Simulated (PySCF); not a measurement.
[Pd(CN)(CO)3]-, C4NO3Pd (charge -1 and singlet state).
Bonds: Pd1–C2, Pd1–C4, Pd1–C6, Pd1–C8, C2–N3, C4–O5, C6–O7, C8–O9.

Computed with PBE0-D3(BJ)/def2-SVP geometry optimisation, gas phase, def2 core potentials past Kr (PySCF).

Question: List the bond lengths and angles at this level.

Answer: 
```tsv
bond	length (pm)
Pd1–C2	211.5
Pd1–C4, Pd1–C6, Pd1–C8	195.5
C2–N3	116.8
C4–O5, C6–O7, C8–O9	114.8
```

Bonds in one row agree within 1 pm and their mean is given. A selection of angles:
```tsv
angle	degrees
C2–Pd1–C4	103.2
C4–Pd1–C6	115.8
C6–Pd1–C8	114.0
Pd1–C2–N3	179.7
Pd1–C4–O5	175.4
```

All 3 C–O bonds measure 1.148 Å. The C–Pd distances run from 1.953 Å (Pd1–C8) to 2.115 Å (Pd1–C2), a spread of 0.162 Å. Pd1 (palladium bonded to 4 C) is distorted tetrahedral (angles from 103.0° to 115.8°).

Not checked by PBE0-D3(BJ)/def2-SVP frequencies.

Time and hardware: the PBE0-D3(BJ)/def2-SVP geometry optimisation behind this (9 atoms in its input) took 2.4 min (wall time) on one thread of Intel Xeon Platinum 8488C, with a peak memory of 0.56 GiB. The host was shared with other jobs, which can slow a run.
